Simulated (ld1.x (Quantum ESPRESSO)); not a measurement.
## Mn (Z = 25): PAW pseudisation with PBEsol, scalar-relativistic reference atom.

manganese (Mn), PAW, made with ld1.x (Quantum ESPRESSO) 7.5 (PBEsol, scalar-relativistic). Core [Ar], reference 3d5 4s2 4p0. Waves: 4s (bound): rcut 2.00, rcutus 2.45 bohr; 4s channel at 1.15 Ry: rcut 2.00, rcutus 2.45 bohr; 4p (bound, empty): rcut 2.25, rcutus 2.45 bohr; 4p channel at 1.85 Ry: rcut 2.25, rcutus 2.45 bohr; 3d (bound): rcut 1.10, rcutus 1.20 bohr; 3d channel at -0.05 Ry: rcut 1.10, rcutus 1.20 bohr. Local part: all-electron potential smoothed inside 2.25 bohr (lloc = -1). Core correction: Bessel-smoothed model core inside 1.05 bohr. Augmentation charge: BESSEL, radius 1.25 bohr.

Problem. Estimate the cutoffs (Ry, on a coarse ladder) from which the occupation-weighted sum of valence levels, in a spherical-Bessel basis at the reference potential, stays within 10 and 1 mRy of its value at 400 Ry.

Solution. 70 Ry and 120 Ry.

Problem. Does the potential have ghost states?

Solution. No extra level below or beside the all-electron valence levels (s, p, d, f tested).

Problem. Is the overlap operator S = 1 + Σ q|β⟩⟨β| positive definite (Bessel basis up to 400 Ry)?

Solution. Yes: its lowest eigenvalue is 0.42 (s channel).

Problem. Which valence shell sets the plane-wave cutoff?

Solution. 3d: its level needs 80 Ry to come within 1 mRy, against 6 Ry for 4s.

Problem. Tests: 3d5 4s1 4p0; 3d5 4s0 4p0; 3d4 4s0 4p0; 3d5 4s1.5 4p0; 3d5 4s0 4p2; 3d5.5 4s1.5 4p0; 3d4 4s2 4p0. Which has the largest error in its energy relative to the reference configuration, and how large is it?

Solution. 3d4 4s0 4p0, with -348 meV (all-electron minus pseudo) on +56.42 eV.

Run time: the run behind this took 1.8 s on one thread (processor not recorded).
